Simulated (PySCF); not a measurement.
Precursor series Ti NH2-CH3. All species are isolated molecules in the gas phase. One relaxed conformer stands for each flexible species; it need not be the lowest.

The charge on the central atom (meta-Löwdin) from two functionals at the same geometries (TPSS-D3(BJ)/def2-SVP), both in PySCF: PBE-D3(BJ)/def2-TZVP and B3LYP-D3(BJ)/def2-TZVP. B3LYP has the VWN-RPA correlation part, as in Gaussian. 

```tsv
species	B3LYP-D3(BJ)/def2-TZVP (e)
0 of 4 NH2 replaced by CH3 ([Ti(NH2)4])	1.25
1 of 4 NH2 replaced by CH3	1.25
3 of 4 NH2 replaced by CH3 ([Ti(NH2)(CH3)3])	1.28
4 of 4 NH2 replaced by CH3	1.30
```

Problem. What does PBE-D3(BJ)/def2-TZVP give for each?

Solution. 
- 0 of 4 NH2 replaced by CH3 ([Ti(NH2)4]): 1.12
- 1 of 4 NH2 replaced by CH3: 1.13
- 3 of 4 NH2 replaced by CH3 ([Ti(NH2)(CH3)3]): 1.18
- 4 of 4 NH2 replaced by CH3: 1.21
Over these rows, drawn at random from the members with no instability flagged (it was tested for open shells, ions and some series alone), PBE minus B3LYP-D3(BJ): mean -0.11 e, from -0.13 e to -0.09 e.
